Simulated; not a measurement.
What each rung costs, and what it gives

The pair of F⁻ (SMILES [F-], atom 1) and CS$_{2}$ (SMILES S=C=S, atoms 2–4), both closed shells, in one local arrangement (a lower one may exist), relaxed at PBE0-D4/def2-TZVPD:

F1  (-0.010, -0.072, -1.369)
S2  (0.198, -1.467, 0.759)
C3  (0.000, 0.000, 0.007)
S4  (-0.188, 1.539, 0.603)
(Å)

Interaction energies are counterpoise-corrected; the time is that of the whole pair.

Program: an electronic-structure code. Basis: as named in each row. Cores are frozen in the correlated methods. B3LYP uses VWN-RPA correlation. Extrapolation: Hartree–Fock as exp(−7.88 √X), correlation as X^−2.97.

Times are rough, for one single point on 2 threads of a shared host (Intel Xeon Platinum 8259CL).

The estimate by CCSD(T) at an estimated basis limit (MP2 extrapolated from triple and quadruple zeta, plus CCSD(T) − MP2 in triple zeta) is -3.177 eV.

```json
{"method": "HF", "basis": "STO-3G", "time (s)": "under 1", "interaction energy (eV)": "-4.966", "method less estimate": "-1.789"}
{"method": "PBE-D4", "basis": "STO-3G", "time (s)": "under 1", "interaction energy (eV)": "-3.732", "method less estimate": "-0.555"}
{"method": "PBE-D4", "basis": "def2-SVP", "time (s)": "under 1", "interaction energy (eV)": "-3.698", "method less estimate": "-0.521"}
{"method": "SPW92", "basis": "def2-SVP", "time (s)": "under 1", "interaction energy (eV)": "-4.245", "method less estimate": "-1.068"}
{"method": "B3LYP-D4", "basis": "6-31G", "time (s)": "under 1", "interaction energy (eV)": "-3.539", "method less estimate": "-0.362"}
{"method": "CCSD(T)", "basis": "def2-SVP", "time (s)": "1", "interaction energy (eV)": "-2.980", "method less estimate": "0.197"}
{"method": "PBE0-D4", "basis": "def2-SVP", "time (s)": "1", "interaction energy (eV)": "-4.099", "method less estimate": "-0.921"}
{"method": "PBE-D4", "basis": "def2-TZVPPD", "time (s)": "2", "interaction energy (eV)": "-3.050", "method less estimate": "0.127"}
{"method": "revPBE-D4", "basis": "def2-TZVPPD", "time (s)": "2", "interaction energy (eV)": "-2.907", "method less estimate": "0.270"}
{"method": "BLYP-D4", "basis": "def2-TZVPPD", "time (s)": "2", "interaction energy (eV)": "-2.685", "method less estimate": "0.492"}
{"method": "B3LYP-D4", "basis": "def2-TZVPPD", "time (s)": "3", "interaction energy (eV)": "-3.153", "method less estimate": "0.024"}
{"method": "PBE0-D4", "basis": "def2-TZVPPD", "time (s)": "3", "interaction energy (eV)": "-3.543", "method less estimate": "-0.366"}
{"method": "HSE06-D4", "basis": "def2-TZVPPD", "time (s)": "3", "interaction energy (eV)": "-3.536", "method less estimate": "-0.359"}
{"method": "r2SCAN-D4", "basis": "def2-TZVPPD", "time (s)": "4", "interaction energy (eV)": "-3.353", "method less estimate": "-0.176"}
{"method": "wB97M-V", "basis": "def2-SVP", "time (s)": "4", "interaction energy (eV)": "-4.059", "method less estimate": "-0.882"}
{"method": "B97M-V", "basis": "def2-TZVPPD", "time (s)": "6", "interaction energy (eV)": "-3.358", "method less estimate": "-0.181"}
{"method": "B2PLYP", "basis": "def2-TZVPPD", "time (s)": "6", "interaction energy (eV)": "-2.953", "method less estimate": "0.224"}
{"method": "wB97X-V", "basis": "def2-TZVPPD", "time (s)": "7", "interaction energy (eV)": "-3.652", "method less estimate": "-0.475"}
{"method": "wB97M-V", "basis": "def2-TZVPPD", "time (s)": "8", "interaction energy (eV)": "-3.523", "method less estimate": "-0.346"}
{"method": "MP2", "basis": "def2-QZVPPD", "time (s)": "16", "interaction energy (eV)": "-2.938", "method less estimate": "0.239"}
{"method": "CCSD(T)", "basis": "def2-TZVPPD", "time (s)": "24", "interaction energy (eV)": "-2.976", "method less estimate": "0.201"}
```

No T1 diagnostic of these runs exceeds 0.029. The restricted Hartree–Fock reference is unstable towards an unrestricted one at one or more of these structures.
